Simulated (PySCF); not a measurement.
# Successive ionisation energies of protactinium

Calculated with PySCF 2.14, two-component X2C-1e (Gaussian nucleus, no Breit or QED terms), each ion in its own even-tempered basis; GMP2 freezes the deep shells of the larger ions and drops the highest virtual spinors; eV.

| ion | configuration | GHF (spin-free) | GHF (screened spin-orbit) | GMP2 (screened spin-orbit) | NIST | kind |
| --- | --- | --- | --- | --- | --- | --- |
| Pa(69+) | [Ar] 3d4 | 8316.0 | 8418.8 | 8419.7 | 8410 ± 50 | theoretical |
| Pa(70+) | [Ar] 3d3 | 8495.1 | 8595.0 | 8595.9 | 8590 ± 60 | theoretical |
| Pa(71+) | [Ar] 3d2 | 8675.9 | 8788.9 | 8788.7 | 8780 ± 60 | theoretical |
| Pa(72+) | [Ar] 3d1 | 8846.8 | 8968.2 | 8967.9 | 8960 ± 70 | theoretical |
| Pa(73+) | [Ar] | 9734.4 | 9471.6 | 9472.8 | 9460 ± 90 | theoretical |
| Pa(74+) | [Ne] 3s2 3p5 | 9887.4 | 9626.8 | 9628.1 | 9620 ± 90 | theoretical |
| Pa(75+) | [Ne] 3s2 3p4 | 10041.4 | 9796.6 | 9797.3 | 9790 ± 100 | theoretical |
| Pa(76+) | [Ne] 3s2 3p3 | 10247.6 | 9954.0 | 9954.8 | 9950 ± 110 | theoretical |
| Pa(77+) | [Ne] 3s2 3p2 | 10403.5 | 11111.9 | 11113.7 | 11100 ± 120 | theoretical |
| Pa(78+) | [Ne] 3s2 3p1 | 10560.8 | 11299.9 | 11299.8 | 11290 ± 120 | theoretical |
| Pa(79+) | [Ne] 3s2 | 11676.6 | 11674.2 | 11678.2 | 11660 ± 140 | theoretical |
| Pa(80+) | [Ne] 3s1 | 11852.8 | 11850.4 | 11851.3 | 11840 ± 150 | theoretical |
